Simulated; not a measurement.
Input (B3LYP/def2-TZVPD):

Input:
```yaml
crystal:
  periodic: [false, false, false]
  atoms:
    - {symbol: O, position_ang: [-1.26086241, -0.78307349, -0.05683635]}
    - {symbol: B, position_ang: [-0.17650904, -0.10962302, -0.00795656]}
    - {symbol: O, position_ang: [-0.11286221, 1.35319323, 0.00031994]}
    - {symbol: O, position_ang: [1.16142137, -0.70197318, 0.04694635]}
    - {symbol: H, position_ang: [0.74460991, 1.66252637, 0.30457658]}
    - {symbol: H, position_ang: [1.83636129, -0.05958372, -0.18823320]}
basis:
  gaussian:
    orbitals: def2-TZVPD
hamiltonian:
  xc: {name: B3LYP}
total_charge: -1
output: {forces: true}
```

End of the output:

```
Functional definition: B3LYP
integrals: 0.07 GiB planned
819 factors; their error is unknown
mean field: 0.70 GiB planned
mean field evaluation 1: about -6852.9137 eV, gradient 5.3e1 eV
mean field evaluation 2: about -6788.9398 eV, gradient 1.5e2 eV
mean field evaluation 4: about -6857.4637 eV, gradient 1.0e1 eV
mean field evaluation 8: about -6857.7580 eV, gradient 1.1e-1 eV
mean field evaluation 16: about -6857.7709 eV, gradient 1.7e-4 eV
mean field -6857.77087232 eV, -252.0184311936 hartree, gradient 2.0e-5 eV, S^2 0.000000; 0 other end points of the search recorded, 0 dependent functions left out
the calculation of the forces begins
reference -6857.77111071 eV, -252.0184399545 hartree; 16, 16 occupied and 159, 159 virtual orbitals, 819 factors
Total energy: -6857.77111071 eV, -252.0184399545 hartree
Atom 0 at    -1.260862    -0.783073    -0.056836 Å, force    -0.104011    -0.064597    -0.004689 eV/Å
Atom 1 at    -0.176509    -0.109623    -0.007957 Å, force     0.099032     0.061505     0.004464 eV/Å
Atom 2 at    -0.112862     1.353193     0.000320 Å, force    -0.007231    -0.029996     0.022214 eV/Å
Atom 3 at     1.161421    -0.701973     0.046946 Å, force    -0.028595     0.007746    -0.023829 eV/Å
Atom 4 at     0.744610     1.662526     0.304577 Å, force     0.001509     0.044391    -0.016966 eV/Å
Atom 5 at     1.836361    -0.059584    -0.188233 Å, force     0.039296    -0.019048     0.018806 eV/Å
Dipole moment:     1.006892     0.625342     0.045388 e Å
```
